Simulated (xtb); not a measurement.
C₆H₆, charge +1, doublet, at a GFN2-xTB geometry (a state made from the parent by changing its charge; the spin is typed, not shown lowest), atoms displaced at random by about 0.06 Å a coordinate; GFN2-xTB in xtb 6.7.1.

Starting point, a job that works:

Here is a job for xtb.
```
$ xtb mol.xyz --gfn 2 --chrg 1 --uhf 1 --ohess --json

# file mol.xyz
12

C     -0.77145985     1.12991223    -0.00689752
C     -1.38989754    -0.12454579    -0.06766910
C     -0.60099315    -1.28995905    -0.03142941
C      0.67654517    -1.28858554    -0.02795423
C      1.38277610     0.18371818     0.09389221
C      0.68390261     1.24958690     0.06888825
H     -1.33433405     2.00970523     0.22572840
H     -2.37968607    -0.20103913    -0.25391111
H     -1.01943423    -2.18733817     0.03357221
H      1.43561291    -1.98824495    -0.26936142
H      2.46158341     0.14083917     0.27725676
H      1.05285510     2.30656796     0.06917103
```

The geometry optimisation converges to -15.36430 Eh, at a saddle point rather than a minimum: the Hessian has one imaginary frequency (109i cm⁻¹).

Edit:
```diff
-$ xtb mol.xyz --gfn 2 --chrg 1 --uhf 1 --ohess --json
+$ xtb mol.xyz --gfn 2 --chrg 1 --uhf 1 --ohess --gnf2 --json
```

Q: What does the program do after this edit?

A: An option is misspelt. The program ignores the option; the run is otherwise unchanged.

Edit:
```diff
-$ xtb mol.xyz --gfn 2 --chrg 1 --uhf 1 --ohess --json
+$ xtb mol.xyz --gfn 3 --chrg 1 --uhf 1 --ohess --json
```

Q: What does the program do after this edit?

A: --gfn 3 names no method. The program accepts it and gives the same energy as the correct input, -15.36430 Eh, so here the slip does no harm.

Edit:
```diff
-$ xtb mol.xyz --gfn 2 --chrg 1 --uhf 1 --ohess --json
+$ xtb mol.xyz --gfn 2 --chrg 1 --uhf 1 --ohess --alpb methanl --json
```

Q: What happens when this is run?

A: The solvent name is misspelt. The program stops before any SCF cycle: `-1- solv_model_loadInternalParam: solvent: 'methanl' is not parametrized`.
